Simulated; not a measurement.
A geometry optimisation was started from the structure below. Se2Zn2, start arrangement: planar ring, atoms in the order Zn-Se-Zn-Se.

```xyz
4

Zn     1.7518     0.0000     0.0000
Se     0.0000     1.7518     0.0000
Zn    -1.7518     0.0000     0.0000
Se     0.0000    -1.7518     0.0000
```
Charge 0, spin multiplicity 1.

Problem. Does this structure survive relaxation with PBE-D3(BJ)/def2-TZVP, restricted, and what comes out?

Solution. After 6 energy evaluations the energy has fallen by 1.88 eV and the atoms rearrange to a network that is planar, 5 bonds (2 Se with 2 neighbours, 2 Zn with 3 neighbours). Against the start: Newly counted as bonds: Zn1–Zn3 (3.50 → 2.47 Å). The end point (D2h): minimum.

Final geometry:
```xyz
4

Zn     1.2374     0.0000     0.0000
Se     0.0000     2.0305     0.0000
Zn    -1.2374     0.0000     0.0000
Se     0.0000    -2.0305     0.0000
```

The multiplicity was held at 1; other spin states were not compared, and one may lie lower. Bonds are judged by distance (1.2 times the sum of covalent radii, 1.32 for bridging hydrogen, 1.5 where pieces are held stiffly; atoms across a flat four-ring of two O, N, S or halogen bridges, and doubly bridged s-block atoms, are not joined).
